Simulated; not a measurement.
Molecule: methanedithione, CS$_{2}$ (charge 0, singlet). SMILES: C([S-])#[S+]
Geometry: optimised at B3LYP-D3(BJ)/def2-TZVP.

Parts of the frozen-core correlation energy in STO-3G (hartree). Frozen orbitals: 11; correlated occupied orbitals by spin: 8 and 8; virtual: 4 and 4.

 The program attaches cautions to coupled-cluster runs of this state: large difference.

```json
[
 {"term": "reference (HF)", "value": "-823.72290"},
 {"term": "MP2 opposite-spin", "value": "-0.12317"},
 {"term": "MP2 same-spin", "value": "…"},
 {"term": "CCSD correlation", "value": "-0.16344"},
 {"term": "(T)", "value": "…"},
 {"term": "FCI minus CCSD(T)", "value": "…"},
 {"term": "T1 diagnostic", "value": "0.019"},
 {"term": "largest doubles amplitude", "value": "0.093"}
]
```

**Question.** Some entries are withheld; supply them.

**Answer.** 
- MP2 same-spin, value: -0.04734
- (T), value: -0.01531
- FCI minus CCSD(T), value: -0.00131
